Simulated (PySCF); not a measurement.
The PySCF input:
```python
from pyscf import gto, scf, dft, solvent

mol = gto.M(
    atom='''
Si    0.322182    0.242059   -0.726811
N     1.396843   -1.000443   -1.246875
N     1.396888    1.422915   -0.053282
N    -0.866912   -0.268687    0.416087
C    -2.008735    0.551509    0.717962
C    -0.569943   -1.203383    1.469638
H    -0.451148    0.644740   -1.906515
H     0.990355   -1.852153   -1.594042
H     2.189170   -1.210376   -0.663015
H     0.986043    2.236223    0.376173
H     2.192755    1.699396   -0.605117
H    -2.880090   -0.079062    0.922984
H    -1.837500    1.187327    1.597651
H    -2.232583    1.190999   -0.132045
H    -1.435100   -1.851087    1.649901
H     0.275030   -1.822366    1.179682
H    -0.323134   -0.697711    2.412591
''',
    basis='6-31g',
    charge=0,
    spin=0,
    verbose=3,
)

mf = dft.RKS(mol)
mf.xc = 'pbe'
mf = mf.PCM()
mf.with_solvent.method = 'IEF-PCM'
mf.with_solvent.eps = 4.7113
mf.with_solvent.vdw_scale = 1.0
mf.kernel()
```

Task: What number of basis functions does PBE/6-31G, IEF-PCM(chloroform) (PySCF) give?

Result: 80

Task: What dipole moment does PBE/6-31G, IEF-PCM(chloroform) give?

Result: 1.19 D

Task: What HOMO energy does PBE/6-31G, IEF-PCM(chloroform) give?

Result: -4.38 eV

Task: Predict the total energy from PBE/6-31G, IEF-PCM(chloroform).

Result: -536.0462 Eh

Task: Give the Mulliken (on the basis functions themselves) charges in atom order at the level PBE/6-31G, IEF-PCM(chloroform).

Result: Si1 1.02, N2 -0.96, N3 -0.95, N4 -0.69, C5 -0.30, C6 -0.28, H7 -0.14, H8 0.34, H9 0.34, H10 0.34, H11 0.34, H12 0.16, H13 0.15, H14 0.17, H15 0.16, H16 0.16, H17 0.15

Task: What is the computed HOMO-LUMO gap (PBE/6-31G, IEF-PCM(chloroform))?

Result: 5.65 eV
